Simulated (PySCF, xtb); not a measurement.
B(F)(Cl)2(NH3) (BCl2FH3N), SMILES FB(Cl)Cl.N (of its parts, which are bonded in the computed structure), neutral, multiplicity 1.

GFN2-xTB (xtb 6.7.1) at its own geometry gives an orbital gap of 8.71 eV and a dipole moment of 6.70 D.

Geometry optimised at B3LYP-D3(BJ)/def2-SVP. The structure was generated by enumeration; whether it is a known compound was not checked.

What does CAM-B3LYP/def2-TZVP (PySCF) give? (An estimate is asked for; the answer gives what the named calculation found.)

gap 9.98 eV (levels -9.54 and 0.44 eV), dipole 6.32 D.
